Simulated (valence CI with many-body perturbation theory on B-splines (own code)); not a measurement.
# E1 line list for Sg C

Computed by configuration interaction combined with many-body perturbation theory (CI+MBPT): five valence electrons over a frozen Dirac-Fock core [He], radial functions for each j: 9 s, 9 p, 8 d, 6 f, 3 g, 1 h, with the one-electron correlation potential Σ1, the two-electron term Σ2, the three-electron term Σ3, Breit, model QED; selected CI, second order for the rest (own B-spline code, finite nucleus).

No measured spectrum was set against this ion. As an estimate, large intervals hold to a few tenths of a per cent, small ones and those within an open d or f shell to about a per cent. Among the levels kept, up to 1500 cm⁻¹ of a level comes from second order outside the variational space, and about a tenth of that is noise between levels of different J, which matters for small intervals.

Lines 51 to 100 of 263 in falling wavelength, among levels below 2159.0 Ry, chosen from the strongest by gf and those to the six lowest levels. Wavelengths and rates use the calculated energies. Electric multipoles are in the length gauge, E1 and E2 with the static RPA response of the core. Weak lines are less certain than strong ones. Lines between different terms over intervals too small for the method are left out, as are lines whose strength nearly cancels. The highest levels of a list are the least certain.

Levels are named by their leading jj configuration (3d3/2^4 stands for four electrons in 3d with j = 3/2), which in mixed levels can hold well under half, so a name can repeat and another be missing. Letters in brackets count levels of one name in rising energy.

| λ vac (nm) | Upper | Lower | A (s⁻¹) | log gf | Branch % |
| --- | --- | --- | --- | --- | --- |
| 0.4774 | (2s^2 2p1/2 2p3/2 3p3/2) J=3/2 [a] | (2s^2 2p1/2 2p3/2 3s) J=5/2 | 9.39e+12 | -0.89 | 9.7 |
| 0.4772 | (2s^2 2p1/2 2p3/2 3p3/2) J=7/2 | (2s^2 2p1/2 2p3/2 3s) J=5/2 | 7.39e+13 | 0.30 | 76.0 |
| 0.4772 | (2s 2p1/2^2 2p3/2 3p3/2) J=5/2 [a] | (2s 2p1/2^2 2p3/2 3s) J=3/2 [a] | 3.00e+13 | -0.21 | 3.3 |
| 0.4767 | (2s 2p1/2^2 2p3/2 3p3/2) J=7/2 | (2s 2p1/2^2 2p3/2 3s) J=5/2 | 7.30e+13 | 0.30 | 82.9 |
| 0.4765 | (2s^2 2p1/2 2p3/2 3d3/2) J=1/2 [a] | (2s^2 2p1/2 2p3/2 3p1/2) J=1/2 | 4.73e+13 | -0.49 | 2.4 |
| 0.4764 | (2s^2 2p1/2 2p3/2 3p3/2) J=5/2 [a] | (2s^2 2p1/2 2p3/2 3s) J=3/2 [a] | 7.18e+13 | 0.17 | 77.4 |
| 0.4755 | (2s^2 2p1/2 2p3/2 3d3/2) J=5/2 [b] | (2s^2 2p1/2 2p3/2 3p1/2) J=5/2 | 1.51e+13 | -0.51 | 0.2 |
| 0.4751 | (2s^2 2p1/2 2p3/2 3p3/2) J=3/2 [a] | (2s^2 2p1/2 2p3/2 3s) J=3/2 [a] | 5.62e+12 | -1.12 | 5.8 |
| 0.4750 | (2s 2p1/2^2 2p3/2 3p3/2) J=1/2 [a] | (2s 2p1/2^2 2p3/2 3s) J=3/2 [a] | 5.96e+13 | -0.39 | 4.0 |
| 0.4747 | (2s^2 2p1/2 2p3/2 3d5/2) J=1/2 | (2s 2p1/2^2 2p3/2 3s) J=1/2 | 1.41e+13 | -1.02 | 0.2 |
| 0.4745 | (2s^2 2p1/2 2p3/2 3d3/2) J=3/2 [b] | (2s^2 2p1/2 2p3/2 3p1/2) J=5/2 | 1.11e+13 | -0.82 | 0.1 |
| 0.4744 | (2s^2 2p1/2 2p3/2 3d3/2) J=5/2 [b] | (2s^2 2p1/2 2p3/2 3p1/2) J=3/2 [a] | 5.00e+12 | -0.99 | 0.1 |
| 0.4741 | (2s 2p1/2^2 2p3/2 3p3/2) J=3/2 [b] | (2s 2p1/2^2 2p3/2 3s) J=3/2 [b] | 3.06e+13 | -0.38 | 1.8 |
| 0.4734 | (2s^2 2p1/2^2 3p3/2) J=3/2 | (2s^2 2p1/2^2 3s) J=1/2 | 7.62e+13 | 0.01 | 85.1 |
| 0.4733 | (2s^2 2p1/2 2p3/2 3d3/2) J=3/2 [b] | (2s^2 2p1/2 2p3/2 3p1/2) J=3/2 [a] | 1.09e+13 | -0.83 | 0.1 |
| 0.4727 | (2s 2p1/2^2 2p3/2 3p3/2) J=3/2 [a] | (2s 2p1/2^2 2p3/2 3s) J=5/2 | 1.51e+13 | -0.69 | 1.6 |
| 0.4715 | (2s^2 2p1/2 2p3/2 3p3/2) J=3/2 [b] | (2s^2 2p1/2 2p3/2 3s) J=3/2 [b] | 1.55e+13 | -0.69 | 17.0 |
| 0.4706 | (2s^2 2p1/2 2p3/2 3p3/2) J=5/2 [b] | (2s^2 2p1/2 2p3/2 3s) J=3/2 [b] | 3.79e+13 | -0.12 | 39.4 |
| 0.4702 | (2s 2p1/2^2 2p3/2 3p3/2) J=3/2 [b] | (2s 2p1/2^2 2p3/2 3s) J=1/2 | 3.88e+13 | -0.29 | 2.3 |
| 0.4700 | (2s^2 2p1/2 2p3/2 3d3/2) J=1/2 [b] | (2s^2 2p1/2 2p3/2 3p1/2) J=3/2 [a] | 1.82e+13 | -0.92 | 0.2 |
| 0.4697 | (2s^2 2p1/2 2p3/2 3p3/2) J=3/2 [b] | (2s^2 2p1/2 2p3/2 3s) J=1/2 | 2.75e+13 | -0.44 | 30.3 |
| 0.4690 | (2s^2 2p1/2 2p3/2 3p3/2) J=3/2 [b] | (2s^2 2p1/2 2p3/2 3s) J=5/2 | 6.03e+12 | -1.10 | 6.6 |
| 0.4681 | (2s^2 2p1/2 2p3/2 3p3/2) J=5/2 [b] | (2s^2 2p1/2 2p3/2 3s) J=5/2 | 3.87e+13 | -0.12 | 40.2 |
| 0.4680 | (2s 2p1/2^2 2p3/2 3p3/2) J=1/2 [b] | (2s 2p1/2^2 2p3/2 3s) J=1/2 | 4.81e+13 | -0.50 | 2.2 |
| 0.4675 | (2s 2p1/2^2 2p3/2 3p3/2) J=5/2 [a] | (2s 2p1/2^2 2p3/2 3s) J=5/2 | 4.16e+13 | -0.09 | 4.6 |
| 0.4668 | (2s^2 2p1/2 2p3/2 3p3/2) J=3/2 [b] | (2s^2 2p1/2 2p3/2 3s) J=3/2 [a] | 3.01e+13 | -0.41 | 33.1 |
| 0.4627 | (2s^2 2p1/2 2p3/2 3p3/2) J=1/2 [b] | (2s^2 2p1/2 2p3/2 3s) J=3/2 [b] | 5.99e+13 | -0.41 | 50.7 |
| 0.4609 | (2s^2 2p1/2 2p3/2 3p3/2) J=1/2 [b] | (2s^2 2p1/2 2p3/2 3s) J=1/2 | 2.25e+13 | -0.84 | 19.1 |
| 0.4555 | (2s 2p1/2^2 2p3/2 3p3/2) J=5/2 [b] | (2s 2p1/2^2 2p3/2 3s) J=3/2 [a] | 7.40e+12 | -0.86 | 0.2 |
| 0.2087 | (2s^2 2p1/2^2 4p1/2) J=1/2 | (2s^2 2p1/2^2 3d3/2) J=3/2 | 1.56e+14 | -0.69 | 22.6 |
| 0.2064 | (2s^2 2p1/2^2 4s) J=1/2 | (2s^2 2p1/2^2 3p3/2) J=3/2 | 4.16e+14 | -0.27 | 35.8 |
| 0.1929 | (2s^2 2p1/2^2 4p3/2) J=3/2 | (2s^2 2p1/2^2 3d5/2) J=5/2 | 5.93e+13 | -0.88 | 30.9 |
| 0.1845 | (2s^2 2p1/2^2 4f5/2) J=5/2 | (2s^2 2p1/2^2 3d5/2) J=5/2 | 8.86e+13 | -0.57 | 6.0 |
| 0.1818 | (2s^2 2p1/2^2 4f7/2) J=7/2 | (2s^2 2p1/2^2 3d5/2) J=5/2 | 1.36e+15 | 0.73 | 95.4 |
| 0.1738 | (2s^2 2p1/2^2 4d3/2) J=3/2 | (2s^2 2p1/2^2 3p3/2) J=3/2 | 1.27e+14 | -0.64 | 14.3 |
| 0.1712 | (2s^2 2p1/2^2 4f5/2) J=5/2 | (2s^2 2p1/2^2 3d3/2) J=3/2 | 1.36e+15 | 0.55 | 92.0 |
| 0.1685 | (2s^2 2p1/2^2 4d5/2) J=5/2 | (2s^2 2p1/2^2 3p3/2) J=3/2 | 6.83e+14 | 0.24 | 24.6 |
| 0.1639 | (2s^2 2p3/2^3) J=3/2 | (2s 2p1/2^2 2p3/2^2) J=1/2 | 8.68e+11 | -2.85 | 6.9 |
| 0.1600 | (2s^2 2p3/2^3) J=3/2 | (2s 2p1/2^2 2p3/2^2) J=5/2 | 9.53e+11 | -2.83 | 7.6 |
| 0.1469 | (2s^2 2p1/2^2 4s) J=1/2 | (2s^2 2p1/2^2 3p1/2) J=1/2 | 1.13e+14 | -1.14 | 9.7 |
| 0.1426 | (2s^2 2p1/2^2 4p1/2) J=1/2 | (2s^2 2p1/2^2 3s) J=1/2 | 5.22e+14 | -0.50 | 75.7 |
| 0.1415 | (2s 2p1/2 2p3/2^3) J=3/2 [a] | (2s^2 2p1/2 2p3/2^2) J=1/2 | 3.09e+12 | -2.43 | 0.6 |
| 0.1407 | (2s 2p1/2^2 2p3/2^2) J=5/2 | (2s^2 2p1/2^2 2p3/2) J=3/2 | 1.50e+14 | -0.57 | 99.9 |
| 0.1398 | (2s 2p1/2 2p3/2^3) J=3/2 [a] | (2s^2 2p1/2 2p3/2^2) J=5/2 | 1.73e+13 | -1.69 | 3.6 |
| 0.1396 | (2s 2p1/2 2p3/2^3) J=3/2 [a] | (2s^2 2p1/2 2p3/2^2) J=3/2 | 4.51e+14 | -0.28 | 94.7 |
| 0.1392 | (2s 2p1/2 2p3/2^3) J=5/2 | (2s^2 2p1/2 2p3/2^2) J=5/2 | 4.38e+14 | -0.12 | 93.1 |
| 0.1390 | (2s 2p1/2 2p3/2^3) J=5/2 | (2s^2 2p1/2 2p3/2^2) J=3/2 | 3.01e+13 | -1.28 | 6.4 |
| 0.1388 | (2s^2 2p1/2 2p3/2 3d5/2) J=5/2 [b] | (2s^2 2p1/2^2 3p3/2) J=3/2 | 1.61e+14 | -0.56 | 2.0 |
| 0.1388 | (2p1/2^2 2p3/2^3) J=3/2 | (2s 2p1/2^2 2p3/2^2) J=3/2 | 9.31e+14 | 0.03 | 66.2 |
| 0.1387 | (2p1/2^2 2p3/2^3) J=3/2 | (2s 2p1/2^2 2p3/2^2) J=1/2 | 2.27e+14 | -0.58 | 16.1 |

(1) How does gf follow from A for the line at 0.4750 nm?

Results:

(1) gf = 1.4992 × (2J+1)_upper × A / σ², with σ = 21052881 cm⁻¹ and 2J+1 = 2: gf = 0.404.

Time and hardware: the run behind this took 2.8 min (wall time) on one thread of Intel Xeon Platinum 8581C (Emerald Rapids). The host was shared, so the time is rough.
